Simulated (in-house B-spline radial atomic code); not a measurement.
Radial electron density of Ra5+, [Xe] 4f14 5d10 6s2 6p3. Level of theory: scalar-relativistic (X2C) CAM-B3LYP, spin-polarised, spherical fractional occupations, exact exchange averaged over the configuration, Fermi nucleus of rms radius 5.7211 fm; calculated with a B-spline radial code for spherical atoms.

One-electron X2C: radii and densities carry no picture-change correction, so inner-shell <1/r> comes out high (for 1s by about 2 % at Z = 33, 5 % at 54, 10 % at 75, 30 % at 118) and <r> low.

Columns: r (bohr), 4πr²n(r) (electrons per bohr), bar.

```
0.000227    4.869 #
0.000283    6.479 ##
0.000352    8.538 ##
0.000438    11.19 ###
0.000545     14.6 ####
0.000678    18.92 #####
0.000844     24.4 ######
 0.00105    31.21 ########
 0.00131     39.7 ##########
 0.00163    49.81 #############
 0.00202    61.44 ################
 0.00252    75.01 ###################
 0.00313    89.39 #######################
  0.0039    104.1 ###########################
 0.00485    117.4 ##############################
 0.00603    127.6 #################################
  0.0075    132.6 ##################################
 0.00934    131.4 ##################################
  0.0116    124.4 ################################
  0.0145      115 ##############################
   0.018    109.8 ############################
  0.0224    115.3 ##############################
  0.0279    133.6 ##################################
  0.0347    157.2 #########################################
  0.0431    170.5 ############################################
  0.0537    162.2 ##########################################
  0.0668    141.3 ####################################
  0.0831    133.8 ###################################
   0.103    150.1 #######################################
   0.129    161.9 ##########################################
    0.16    137.7 ####################################
   0.199    101.9 ##########################
   0.248    99.61 ##########################
   0.308    113.8 #############################
   0.384    97.19 #########################
   0.477    59.94 ###############
   0.594    38.44 ##########
   0.739     32.9 ########
    0.92    25.32 #######
    1.14     15.4 ####
    1.42    8.699 ##
    1.77    5.094 #
     2.2    2.476 #
    2.74   0.7689 
    3.41   0.1322 
    4.25  0.01069 
    5.28 0.0003665 
    6.58 3.91e-06
```

On this grid the curve has 4 maxima, near 0.0075, 0.0431, 0.129, 0.308 bohr.

The 6s down radial function P(r) = rR(r), positive near the nucleus:

```tsv
r (bohr)	P
0.000227	0.03226
0.000352	0.04266
0.000545	0.05566
0.000844	0.07169
0.00131	0.0908
0.00202	0.1115
0.00313	0.131
0.00485	0.1419
0.0075	0.1313
0.0116	0.08163
0.018	-0.01908
0.0279	-0.1424
0.0431	-0.1824
0.0668	-0.01091
0.103	0.2424
0.16	0.09423
0.248	-0.3463
0.384	-0.01458
0.594	0.5407
0.92	-0.1858
1.42	-0.9551
2.2	-0.5713
3.41	-0.09325
5.28	-0.002703
```

The run behind this took 6.7 s of wall time on one thread (processor not recorded).
